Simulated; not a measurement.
Species: neutral terbium. Configuration: [Xe] 4f9 6s2.

Method: scalar-relativistic Kohn-Sham, r2SCAN, spin-unpolarised, spherical densities, finite nucleus; meta-GGA in the generalised Kohn-Sham scheme; Fermi nuclear charge, rms radius 5.06 fm; computed with a radial shooting solver on a logarithmic mesh with Libxc functionals.

Energy parts (Ry):
| part | energy |
|---|---|
| total | -23418.4103 |
| kinetic | 25202.7734 |
| electron-nucleus | -57227.8584 |
| Hartree | 9119.2697 |
| exchange-correlation | -512.5950 |

Orbitals (lengths in bohr, moments of r in powers of bohr):
orbital  occ.  eigenvalue (Ry)   <1/r>
1s          2        -3816.746   73.09
2s          2        -634.3289   16.99
2p          6        -563.4192   15.81
3s          2        -141.3044   6.254
3p          6        -119.3225   5.864
3d         10        -90.67656   5.554
4s          2        -28.29932   2.622
4p          6        -21.02690   2.408
4d         10        -11.00434   2.121
4f          9         -0.21281   1.506
5s          2         -3.60072  0.9926
5p          6         -1.89670  0.8306
6s          2         -0.27808  0.2937

The highest occupied level is 4f at -2.895 eV. The electron density at the nucleus is 7.2e+05 e/bohr^3 (large components only). Summed over all electrons, <r^2> = 80.34 bohr^2, which gives a Langevin (diamagnetic) susceptibility term of -63.6 x 10^-6 cm^3/mol. The density falls to 0.001 e/bohr^3 at r = 5.24 bohr.

Run time: the run behind this took 0.13 s of wall time on one thread (processor not recorded).
